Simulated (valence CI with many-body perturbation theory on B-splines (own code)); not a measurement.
Sensitivity of CI+MBPT for Cm32+

Computed by configuration interaction combined with many-body perturbation theory (CI+MBPT): four valence electrons over a frozen Dirac-Fock core [Kr] 4d10 4f14, a basis of 6 s, 6 p, 5 d, 3 f, 1 g functions for each j, with the one-electron correlation potential Σ1 (screened to all orders), the two-electron term Σ2, the three-electron term Σ3, Breit, model QED; selected single and double excitations, second order for the rest, scaled by the run's own slope (own B-spline code, finite nucleus).

The last digits are not significant, and no measured levels were compared; by estimate large intervals hold to a few tenths of a per cent, small ones and those within an open d or f shell to about a per cent. The list stops below the first excitations out of the core.

The reference run has the lowest level (5s^2 5p1/2^2) J=0 and an ionisation energy of 1140.12 eV. Its largest variational space holds 6853 state functions.

Levels are named by their leading jj configuration (3d3/2^4 stands for four electrons in 3d with j = 3/2), which in mixed levels can hold well under half, so a name can repeat and another be missing.

Changed runs:
A. size limit of the variational space 10000 → 3000; second order for the rest on → off; logarithmic knot step 0.27 → 0.4
B. logarithmic knot step 0.27 → 0.33; QED terms on → off
C. Davidson tolerance 2e-05 → 0.0003
D. Davidson tolerance 2e-05 → 0.03 (bad on purpose)

Excitation energies of the reference run in cm⁻¹, and shifts in cm⁻¹:

```csv
Level,Reference,A,B,C,D
(5s^2 5p1/2 5p3/2) J=1,728210,+11,-332,0,0
(5s^2 5p1/2 5p3/2) J=2,750895,+55,-328,0,0
(5s 5p1/2^2 5p3/2) J=2,1331260,+23,+6778,0,0
(5s 5p1/2^2 5p3/2) J=1,1406120,-61,+6661,0,0
(5s^2 5p3/2^2) J=2,1497130,+51,-629,0,0
(5s^2 5p3/2^2) J=0,1546450,-4.0,-626,0,0
Ionisation energy (eV),1140.12,-0.018,+0.08,0,0
```

No effect on these energies: C, D.

Timing: 5 timed runs behind this took 35 to 46 s of wall time each (median 44 s), on one thread of Intel Xeon 6975P-C (Granite Rapids). The hosts were shared with other jobs, which can slow a run.
